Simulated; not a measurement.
Species: Hs14+. Configuration: [Rn] 5f8.

Method: Dirac Kohn-Sham, BLYP, spin-unpolarised, spherical densities, finite nucleus; open shells fill j = l - 1/2 first; Fermi nuclear charge, rms radius 5.97 fm (estimated from 0.836 A^(1/3) + 0.57 fm); computed with a radial shooting solver on a logarithmic mesh with Libxc functionals.

Energy parts (Ry):
total: -85601.0290
kinetic: 117596.2614
electron-nucleus: -230858.3995
Hartree: 28946.1729
exchange-correlation: -1285.0639

Orbitals (lengths in bohr, moments of r in powers of bohr; <r^-3> diverges for s and p1/2; r(max) is where P^2 peaks; r(90%) holds 90 % of the orbital's charge):
orbital  occ.  eigenvalue (Ry)    r(max)       <r^4>  r(90%)  <r^-3>
1s1/2       2        -12771.67  0.005810   7.873e-08  0.0199       -
2s1/2       2        -2565.892   0.03715   9.693e-06  0.0695       -
2p1/2       2        -2496.196   0.02481   5.156e-06  0.0589       -
2p3/2       4        -1847.008   0.03611  0.00001386  0.0759   64350
3s1/2       2        -695.4487    0.1064   0.0003469   0.169       -
3p1/2       2        -661.7518   0.09709   0.0002823   0.161       -
3p3/2       4        -506.1097    0.1191   0.0005757   0.192   17180
3d3/2       4        -453.2120   0.09031   0.0003493   0.171    3105
3d5/2       6        -425.4076   0.09579   0.0004205   0.179    2133
4s1/2       2        -208.9914    0.2355    0.006563   0.351       -
4p1/2       2        -192.7344    0.2299    0.006374   0.349       -
4p3/2       4        -148.9766    0.2704     0.01181   0.406    4955
4d3/2       4        -123.5631    0.2565     0.01134   0.404   870.3
4d5/2       6        -116.2192    0.2671     0.01320   0.420   577.4
4f5/2       6        -82.83422    0.2195     0.01113   0.404   155.3
4f7/2       8        -80.70262    0.2240     0.01195   0.411   141.6
5s1/2       2        -66.96299    0.4708     0.09596   0.682       -
5p1/2       2        -59.82699    0.4762      0.1056   0.700       -
5p3/2       4        -47.40654    0.5521      0.1904   0.811    1411
5d3/2       4        -36.87700    0.5723      0.2499   0.871   224.8
5d5/2       6        -35.01605    0.5938      0.2895   0.904   147.2
6s1/2       2        -25.55192    0.9142       1.326    1.31       -
6p1/2       2        -22.80687    0.9535       1.626    1.38       -
5f5/2       6        -22.52052    0.6390      0.5288    1.06   30.65
5f7/2       2        -22.11033    0.6501      0.5650    1.07   27.75
6p3/2       4        -19.50554     1.099       2.779    1.58   379.6

The highest occupied level is 6p3/2 at -265.39 eV. The electron density at the nucleus is 2.461e+07 e/bohr^3. For comparison, the ionisation energy in NIST's Atomic Spectra Database is 314 eV (theoretical). In exact Kohn-Sham theory the highest level is minus the ionisation energy, but local and semilocal functionals leave it too shallow, through self-interaction and a potential that decays too fast; potentials with the right tail come closer. Summed over all electrons, <r^2> = 24.50 bohr^2, which gives a Langevin (diamagnetic) susceptibility term of -19.4 x 10^-6 cm^3/mol.

Beside tabulated values, note that spin-unpolarised runs miss the spin-polarisation part of the exchange energy of open shells.

Timing: the calculation behind this took 0.17 s of wall time on one thread (processor not recorded).
